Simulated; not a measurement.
Species: the seaborgium ion Sg9+. Configuration: [Rn] 5f10.75 6d0.25 (fractional occupations, a model configuration).

Method: scalar-relativistic Kohn-Sham, PBEsol, spin-polarised, spherical densities, point nucleus; open shells are filled with parallel spins first (spin-orbit coupling, left out, can overturn this in heavy ions); computed with a radial shooting solver on a logarithmic mesh with Libxc functionals.

Energy parts (Ry):
part                        energy
total                  -81005.9873
kinetic                103737.8492
electron-nucleus      -211822.6358
Hartree                 28279.5943
exchange-correlation    -1200.7950

Orbitals (lengths in bohr, moments of r in powers of bohr; r(max) is where P^2 peaks):
| orbital | occ. | eigenvalue (Ry) | <r^4> | r(max) | <r^2> | <r> |
|---|---|---|---|---|---|---|
| 1s down | 1 | -12247.12 | 8.665e-08 | 0.006027 | 0.0001686 | 0.01081 |
| 1s up | 1 | -12247.12 | 8.665e-08 | 0.006027 | 0.0001686 | 0.01081 |
| 2s up | 1 | -2436.546 | 0.00001097 | 0.03797 | 0.002474 | 0.04541 |
| 2s down | 1 | -2436.542 | 0.00001097 | 0.03797 | 0.002474 | 0.04541 |
| 2p up | 3 | -1892.152 | 0.00001217 | 0.03433 | 0.002456 | 0.04467 |
| 2p down | 3 | -1892.148 | 0.00001217 | 0.03433 | 0.002456 | 0.04466 |
| 3s up | 1 | -650.2413 | 0.0003884 | 0.1091 | 0.01600 | 0.1180 |
| 3s down | 1 | -650.1872 | 0.0003884 | 0.1091 | 0.01600 | 0.1180 |
| 3p up | 3 | -503.9496 | 0.0005384 | 0.1162 | 0.01854 | 0.1263 |
| 3p down | 3 | -503.8905 | 0.0005383 | 0.1161 | 0.01854 | 0.1263 |
| 3d up | 5 | -406.3933 | 0.0004273 | 0.09579 | 0.01570 | 0.1160 |
| 3d down | 5 | -406.3447 | 0.0004272 | 0.09578 | 0.01570 | 0.1160 |
| 4s up | 1 | -187.3048 | 0.007365 | 0.2418 | 0.07190 | 0.2524 |
| 4s down | 1 | -187.2675 | 0.007365 | 0.2418 | 0.07191 | 0.2524 |
| 4p up | 3 | -139.9282 | 0.01139 | 0.2667 | 0.08875 | 0.2796 |
| 4p down | 3 | -139.8961 | 0.01138 | 0.2668 | 0.08873 | 0.2796 |
| 4d up | 5 | -102.7593 | 0.01387 | 0.2692 | 0.09568 | 0.2886 |
| 4d down | 5 | -102.7230 | 0.01385 | 0.2692 | 0.09564 | 0.2886 |
| 4f up | 7 | -66.68903 | 0.01318 | 0.2281 | 0.08808 | 0.2760 |
| 4f down | 7 | -66.63493 | 0.01316 | 0.2281 | 0.08804 | 0.2760 |
| 5s up | 1 | -53.67067 | 0.1114 | 0.4859 | 0.2834 | 0.5035 |
| 5s down | 1 | -53.51985 | 0.1110 | 0.4855 | 0.2829 | 0.5031 |
| 5p up | 3 | -38.13095 | 0.1955 | 0.5507 | 0.3728 | 0.5766 |
| 5p down | 3 | -37.94767 | 0.1951 | 0.5503 | 0.3723 | 0.5761 |
| 5d up | 5 | -24.87420 | 0.3411 | 0.6077 | 0.4828 | 0.6532 |
| 5d down | 5 | -24.67749 | 0.3415 | 0.6072 | 0.4827 | 0.6530 |
| 6s up | 1 | -16.54737 | 1.868 | 0.9713 | 1.165 | 1.024 |
| 6s down | 1 | -16.39850 | 1.891 | 0.9727 | 1.171 | 1.027 |
| 5f up | 7 | -12.52059 | 0.8856 | 0.6880 | 0.7366 | 0.7976 |
| 5f down | 3.75 | -12.33036 | 0.9017 | 0.6878 | 0.7416 | 0.7999 |
| 6p up | 3 | -12.19160 | 3.834 | 1.152 | 1.665 | 1.224 |
| 6p down | 3 | -12.08059 | 3.895 | 1.155 | 1.677 | 1.229 |
| 6d up | 0.25 | -8.39195 | 9.073 | 1.402 | 2.543 | 1.511 |
| 6d down | 0 | -8.31604 | 9.253 | 1.408 | 2.568 | 1.519 |

The highest occupied level is 6d up at -114.18 eV. The density falls to 0.001 e/bohr^3 at r = 2.60 bohr. Spin moment in Bohr magnetons: 3.5.

Time and hardware: the calculation behind this took 0.33 s of wall time on one thread (processor not recorded).
